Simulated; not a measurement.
Two structures of CH₈FNSi, closed shell, reached by relaxing down either side of one saddle point (PBE0-D4/def2-TZVP). Energies are electronic, without zero-point energy. Program: an electronic-structure code. Basis: def2-TZVPP and def2-QZVPP. Cores are frozen in the correlated methods. Extrapolation: Hartree–Fock as exp(−7.88 √X), correlation as X^−2.97. First:

Si1  (-1.526, -0.699, 0.673)
F2  (-0.998, -1.893, -0.263)
H3  (-2.577, -1.290, 1.530)
H4  (-2.024, 0.343, -0.252)
N5  (-0.345, -0.015, 1.679)
H6  (1.047, -0.337, -1.422)
C7  (1.430, 0.683, -1.440)
H8  (-0.053, -0.462, 2.532)
H9  (0.366, 0.597, 1.313)
H10  (2.190, 0.802, -0.667)
H11  (1.877, 0.887, -2.413)
H12  (0.615, 1.386, -1.270)
(Å)

Second:

Si1  (-0.820, 0.519, 0.086)
F2  (1.071, -2.398, -0.144)
H3  (-1.984, -0.239, -0.439)
H4  (-1.319, 1.789, 0.688)
N5  (-0.093, -0.535, 1.296)
H6  (0.642, -1.752, 0.423)
C7  (0.451, 0.872, -1.219)
H8  (-0.746, -0.968, 1.937)
H9  (0.654, -0.123, 1.841)
H10  (1.301, 1.419, -0.803)
H11  (0.821, -0.064, -1.645)
H12  (0.022, 1.480, -2.019)
(Å)

Problem. Which bonds change from the first to the second?

Solution. SiNH₄F ([NH2][SiH2][F]) + CH₄ → CH₇NSi ([CH3][SiH2][NH2]) + HF; bonds formed: Si1–C7, F2–H6; bonds broken: Si1–F2, H6–C7.

Problem. Give the saddle point's structure and its height above each. (Judge from chemistry; the value comes from the calculation.)

Solution. The calculation gives: 3.042 eV above the first and 1.798 eV above the second (CCSD(T) at an estimated basis limit (MP2 extrapolated from triple and quadruple zeta, plus CCSD(T) − MP2 in triple zeta)).
Si1  (-0.702, 0.012, 0.252)
F2  (0.166, -1.728, -0.180)
H3  (-1.908, -0.563, -0.382)
H4  (-1.007, 1.477, 0.347)
N5  (-0.220, -0.272, 1.849)
H6  (0.543, -0.767, -0.800)
C7  (0.687, 0.473, -1.259)
H8  (0.110, -1.162, 2.178)
H9  (-0.287, 0.439, 2.554)
H10  (1.290, 1.204, -0.724)
H11  (1.367, -0.076, -1.928)
H12  (-0.039, 0.964, -1.907)
(Å)

The T1 diagnostic stays at or below 0.012.

Labels in which every atom is bracketed show which atoms are joined, not bond orders.

For scale, one of the runs: CCSD(T)/def2-TZVPP, 247 basis functions, launched by `dft run in.yaml --threads 4 --pin off --events-out ev --progress --plain --max-ram 9574MiB`. Hardware: 4 CPU threads of an Arm Neoverse V1, shared host. Wall time 2.6 min; peak host memory 5.2 GiB.
